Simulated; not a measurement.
CH2AlO, SMILES `O=[CH][AlH-]` (charge -1, multiplicity 3).

Cartesian coordinates (Å):
SMILES: O=[CH][AlH-]
```xyz
5

O     -1.8008    -0.7539     0.2485
C     -0.7256    -0.1600     0.0812
Al     1.1840    -0.6829    -0.0082
H     -0.7861     0.9667    -0.0621
H      2.1285     0.6301    -0.2593
```
Charge -1, spin multiplicity 3.

Give the CASSCF energy and the corrected energy for the program with frozen-core SC-NEVPT2@CASSCF(2e,2o)/aug-cc-pVTZ // B3LYP-D3(BJ)/def2-TZVPD.


| Property | Result |
|---|---|
| CASSCF energy | -355.8089 Ha |
| corrected energy | -356.2767 Ha |
